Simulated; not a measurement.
The numbers below are computed, except where a source is named.
Ionisation of Es, [Rn] 5f11 7s2, to Es+, [Rn] 5f11 7s1, under several functionals. Dirac Kohn-Sham, spin-unpolarised, spherical densities, point nucleus; open shells fill j = l - 1/2 first; a radial shooting solver on a logarithmic mesh with Libxc functionals.

functional         E(Es) (hartree)  Exc (hartree)  IE (eV)  -e(HOMO) (eV)  <r> HOMO (bohr)  IE error (eV)
PW91                   -34009.7097      -553.2539    6.723          3.519            1.197         +0.355
PBEsol                 -33999.1195      -542.5656    6.703          3.503            1.197         +0.335
exchange-only B88      -34003.1216      -546.5892    6.087          2.447            1.205         -0.282
Wu-Cohen GGA           -34005.1609      -548.6634    6.682          3.480            1.198         +0.314
SOGGA                  -33998.3211      -541.7635    6.581          3.420            1.197         +0.212
exchange-only LDA      -33979.8072      -523.0728    6.035          2.357            1.207         -0.333
PBE                    -34007.1361      -550.6549    6.680          3.475            1.197         +0.312

NIST Atomic Spectra Database: 6.368 eV (measured). Closest: SOGGA. The Delta-SCF values span 0.69 eV, the total energies 29.90 hartree. The highest occupied level is 5f7/2. Spin polarisation and multiplet splitting are left out, so open shells lie too high by an amount that depends on their filling.

Beside tabulated values, note that spin-unpolarised runs miss the spin-polarisation part of the exchange energy of open shells.

Run times: 14 timed runs behind this needed 0.17 to 0.2 s of wall time each (median 0.18 s), on one thread (processor not recorded).
